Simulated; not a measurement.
The geometry has C4v symmetry (within 0.05 Å) and had no frequency check at the DFT level, so a distortion to lower symmetry isn't ruled out.

Z-matrix (Å, degrees):
```
Ga
N 1 2.0349
C 2 1.3844 1 124.90
N 3 1.3276 2 127.58 1 -15.00
C 4 1.3276 3 123.55 2 -1.68
N 5 1.3844 4 127.58 3 1.68
C 6 1.3844 5 108.66 4 -178.61
N 7 1.3276 6 127.58 5 178.61
C 8 1.3276 7 123.55 6 -1.68
N 9 1.3844 8 127.58 7 1.68
C 10 1.3844 9 108.66 8 -178.61
N 11 1.3276 10 127.58 9 178.61
C 12 1.3276 11 123.55 10 -1.68
N 13 1.3844 12 127.58 11 1.68
C 14 1.3844 13 108.66 12 -178.61
N 15 1.3276 14 127.58 13 178.60
C 16 1.3276 15 123.55 14 -1.68
C 15 1.4613 16 123.30 17 177.37
C 18 1.4024 15 132.22 16 0.84
H 19 1.0996 18 120.44 15 0.28
C 19 1.4027 20 122.02 18 -179.79
H 21 1.1006 19 119.59 20 0.07
C 21 1.4155 22 119.17 19 -179.99
H 23 1.1006 21 119.17 22 0.00
C 23 1.4027 24 119.59 21 -179.98
H 25 1.0996 23 122.02 24 -0.07
C 25 1.4024 26 120.44 23 -179.79
C 7 1.4613 8 123.30 9 177.37
C 28 1.4024 7 132.22 8 0.84
H 29 1.0996 28 120.44 7 0.28
C 29 1.4027 30 122.02 28 -179.79
H 31 1.1006 29 119.59 30 0.07
C 31 1.4155 32 119.17 29 -179.98
H 33 1.1006 31 119.17 32 0.00
C 33 1.4027 34 119.59 31 -179.98
H 35 1.0996 33 122.02 34 -0.07
C 35 1.4024 36 120.44 33 -179.79
C 11 1.4613 12 123.30 13 177.38
C 38 1.4024 11 132.22 12 0.83
H 39 1.0996 38 120.44 11 0.28
C 39 1.4027 40 122.02 38 -179.79
H 41 1.1006 39 119.59 40 0.07
C 41 1.4155 42 119.17 39 -179.98
H 43 1.1006 41 119.17 42 0.00
C 43 1.4027 44 119.59 41 -179.99
H 45 1.0996 43 122.02 44 -0.07
C 45 1.4024 46 120.44 43 -179.79
C 3 1.4613 4 123.30 5 177.37
C 48 1.4024 3 132.22 4 0.83
H 49 1.0996 48 120.44 3 0.28
C 49 1.4027 50 122.02 48 -179.79
H 51 1.1006 49 119.59 50 0.07
C 51 1.4155 52 119.17 49 -179.98
H 53 1.1006 51 119.17 52 0.00
C 53 1.4027 54 119.59 51 -179.99
H 55 1.0996 53 122.02 54 -0.07
C 55 1.4024 56 120.44 53 -179.80
Cl 1 2.2056 2 104.19 3 -82.12
```
Charge 0, multiplicity 1.

Estimate the LUMO, HOMO–LUMO gap, charge on the central atom (Mulliken), dipole moment and HOMO that PBE0-D3(BJ)/def2-SVP // PBE-D3(BJ)/def2-SVP returns for this input.


- LUMO = -3.23 eV
- HOMO–LUMO gap = 2.30 eV
- charge on the central atom (Mulliken) = 0.90 e
- dipole moment = 3.18 D
- HOMO = -5.54 eV
